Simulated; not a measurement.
Reaction (ligand exchange at the Si–C bond): `C[SiH]1[CH2][AlH]1` + HCl → `Cl[SiH]1[CH2][AlH]1` + CH₄

Isolated molecules relaxed with PBE0-D4/def2-TZVP; ΔE leaves out vibrations. CBS: MP2 limit from def2 TZ/QZ plus the TZ coupled-cluster correction, frozen cores. This one scheme is used for every species. DFT in def2-TZVPP. B3LYP here is the variant with VWN-RPA as its local correlation; programs differ in this.

Q: Is it downhill or uphill in electronic energy at CCSD(T)/CBS, and by how much? (Estimate.)

A: Computed: Downhill: ΔE = -105.2 kJ/mol.

Q: What do these levels give: BLYP-D4, PBE0-D4, r2SCANh-D4, r2SCAN0-D4, CAM-B3LYP-D4, B2PLYP, PBE-QIDH, B3LYP, CCSD/def2-TZVPP, HF/def2-QZVPP, MP2/def2-QZVPP, SCS-MP2/def2-QZVPP? (Best estimate.)

A: the program gave: BLYP-D4 -108.4, PBE0-D4 -104.3, r2SCANh-D4 -108.1, r2SCAN0-D4 -107.9, CAM-B3LYP-D4 -106.5, B2PLYP -108.2, PBE-QIDH -105.5, B3LYP -109.0, CCSD/def2-TZVPP -101.0, HF/def2-QZVPP -114.5, MP2/def2-QZVPP -108.4, SCS-MP2/def2-QZVPP -108.5 kJ/mol.

Largest T1 diagnostic among the species: 0.012.

In def2-TZVPP, CCSD(T) changes the Hartree–Fock value by +13.8 kJ/mol (the triples alone add +0.6 kJ/mol) and MP2 changes it by +8.6 kJ/mol. Leaving LDA and LC-ωPBE aside and taking each functional with its dispersion term where it has one, the values, not all of them listed here, spread over 8.3 kJ/mol, from BHLYP-D4 to revPBE-D4. LDA lies +5.7 kJ/mol from PBE without D4. At CCSD(T), def2-SVP lies +6.5 kJ/mol from the extrapolated value and def2-TZVPP +4.7 kJ/mol.

Wall times of runs on species here (2 to 11 atoms): BLYP-D4/def2-TZVPP single point (4 runs), 0.2 to 2.9 s each; BHLYP-D4/def2-TZVPP single point (4 runs), 0.25 to 4.4 s each; r2SCANh-D4/def2-TZVPP single point (4 runs), 0.6 to 7.5 s each; PBE0-D4/def2-TZVP vibrational analysis (4 runs), 1.5 s to 2.4 min each. They ran on 2 threads of AMD EPYC 9B14 or Arm Neoverse V1 (where recorded). Some hosts were shared, so the times are rough. The program was a development build.
